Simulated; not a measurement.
Reactions of `CCC(Cl)CCl`.

Program: an electronic-structure code. Geometries: PBE0-D4/def2-TZVP. ΔE: electronic, gas phase. CCSD(T)/CBS is the MP2 limit (def2-TZVPP, def2-QZVPP) plus CCSD(T) − MP2 in def2-TZVPP, frozen cores. This one scheme is used for every species. DFT in def2-TZVPP. Triplets are unrestricted, without spin–orbit coupling. Elements past krypton have def2 core potentials. For Te outer-core shells are correlated without core-valence functions, which leaves a few kJ/mol of doubt a bond. Each species was taken in one conformer, which may not be the lowest.

```tsv
reaction	CCSD/CBS(def2) (kJ/mol)	PBE-D4 (kJ/mol)	PBE0-D4 (kJ/mol)	r2SCAN-D4 (kJ/mol)
`CCC(Cl)CCl` + `C[Si](F)(F)F` → `CC[Si](F)(F)F` + `CC(Cl)CCl`	13	12	12	14
`CCC(Cl)CCl` → `CC(Cl)CCl` + `[CH2]` (triplet)	425	441	433	412
`CCC(Cl)CCl` + `[SiH3][TeH]` → `[SiH3][Te]CCl` + `CCCCl`	23	20	25	26
`CCC(Cl)CCl` + `OC1=C(F)C1` → `COC1=C(F)C1` + `CC(Cl)CCl`	45	42	45	41
`CCC(Cl)CCl` + H₂ → `CCC(C)Cl` + HCl	-86	-75	-81	-79
`CCC(Cl)CCl` + HCl → `ClCC(Cl)CCl` + CH₄	25	19	22	20
`CCC(Cl)CCl` + `C=N` → `C=NCC` + `ClCCCl`	22	16	18	18
```

**Question.** Give the CCSD(T)/CBS values in the same order. (Best estimate.)

**Answer.** The program gave: 14, 437, 22, 46, -81, 24, 23 kJ/mol.

Largest T1 diagnostic: 0.012, for `OC1=C(F)C1`.

Wall-clock times of runs on species here: PBE0-D4/def2-TZVP vibrational analysis (15 runs), 0.15 s to 3.3 min each. They ran on 2 to 4 threads of various AMD EPYC, Arm Neoverse and Intel Xeon processors (where recorded), plus one NVIDIA H100 GPU for one of the runs. Some shared hosts and GPUs; development build.
